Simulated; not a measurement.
Input (CCSD(T)/STO-3G):

Input:
```yaml
crystal:
  periodic: [false, false, false]
  atoms:
    - {symbol: C, position_ang: [-2.39986593, -0.93696702, -0.82362939]}
    - {symbol: C, position_ang: [-1.30840429, 0.12194651, -0.66321667]}
    - {symbol: C, position_ang: [-1.87383080, 1.37856679, 0.00035858]}
    - {symbol: C, position_ang: [-0.11451149, -0.45818178, 0.10438464]}
    - {symbol: C, position_ang: [1.11112487, 0.45929810, 0.16694962]}
    - {symbol: C, position_ang: [2.26064022, -0.18238910, 0.89732934]}
    - {symbol: C, position_ang: [3.42962963, -0.46913087, 0.39570522]}
    - {symbol: H, position_ang: [-2.01907190, -1.82645819, -1.32962650]}
    - {symbol: H, position_ang: [-3.24131881, -0.55300647, -1.40396128]}
    - {symbol: H, position_ang: [-2.78373490, -1.24712320, 0.15239032]}
    - {symbol: H, position_ang: [-0.95596666, 0.39702079, -1.66477165]}
    - {symbol: H, position_ang: [-2.20513261, 1.15899989, 1.01959545]}
    - {symbol: H, position_ang: [-1.13902473, 2.18260502, 0.05338820]}
    - {symbol: H, position_ang: [-2.73525825, 1.75658088, -0.55383385]}
    - {symbol: H, position_ang: [-0.43389693, -0.70949268, 1.12279696]}
    - {symbol: H, position_ang: [0.18453738, -1.40041471, -0.36360397]}
    - {symbol: H, position_ang: [1.42710427, 0.72747311, -0.84334755]}
    - {symbol: H, position_ang: [0.85109560, 1.38924600, 0.68071655]}
    - {symbol: H, position_ang: [2.06501604, -0.43976501, 1.94496214]}
    - {symbol: H, position_ang: [4.35695851, -0.91452116, 0.71800727]}
basis:
  gaussian:
    orbitals: STO-3G
magnetization: {spin_polarized: true, initial_magnetization: 1}
correlation: {method: ccsd_t, electrons: outside_noble_gas}
```

Output:

```
Functional definition: HF
integrals: 0.03 GiB planned
681 factors; integrals over basis functions are off by at most 4.5e-5 eV
0.13 GiB of device memory are held for the factors and their scratch space
mean field: 0.20 GiB planned
mean field evaluation 1: about -7326.3157 eV, gradient 1.4e1 eV
mean field evaluation 2: about -7326.7528 eV, gradient 1.4e1 eV
mean field evaluation 4: about -7328.5633 eV, gradient 2.2e0 eV
mean field evaluation 8: about -7328.6953 eV, gradient 1.2e0 eV
mean field evaluation 16: about -7328.9524 eV, gradient 2.8e-4 eV
mean field evaluation 32: about -7328.9515 eV, gradient 1.2e-1 eV
mean field -7328.95240904 eV, -269.3340332899 hartree, gradient 2.6e-6 eV, S^2 1.106444; 1 other end points of the search recorded, 0 dependent functions left out
7 core orbitals not correlated
reference -7328.95240904 eV, -269.3340332899 hartree; 21, 20 occupied and 20, 21 virtual orbitals, 681 factors
second order -9.12242190 eV of doubles, -0.00000000 eV of singles
coupled cluster: 0.27 GiB planned
cycle   1  -11.12257674 eV  change    -2.0e0 eV  update   1.1e-1
cycle   2  -12.23299039 eV  change    -1.1e0 eV  update   6.2e-2
cycle   3  -12.50104740 eV  change   -2.7e-1 eV  update   3.5e-2
cycle   4  -12.58329169 eV  change   -8.2e-2 eV  update   1.9e-2
cycle   5  -12.59151247 eV  change   -8.2e-3 eV  update   7.6e-3
cycle   6  -12.59379816 eV  change   -2.3e-3 eV  update   4.2e-3
cycle   7  -12.60119640 eV  change   -7.4e-3 eV  update   2.3e-3
cycle   8  -12.60490097 eV  change   -3.7e-3 eV  update   1.1e-3
cycle   9  -12.60494047 eV  change   -3.9e-5 eV  update   3.3e-4
cycle  10  -12.60514870 eV  change   -2.1e-4 eV  update   1.2e-4
cycle  11  -12.60521890 eV  change   -7.0e-5 eV  update   5.0e-5
cycle  12  -12.60520741 eV  change    1.1e-5 eV  update   1.6e-5
coupled cluster: 0.27 GiB planned
perturbative correction -0.09695082 eV, -0.0035628770 hartree
Total energy: -7341.65456728 eV, -269.8008289953 hartree
```

It need not be the lowest isomer of its formula.

The determinant is spin-contaminated: <S^2> is 1.11 against 0.75 for a pure state.
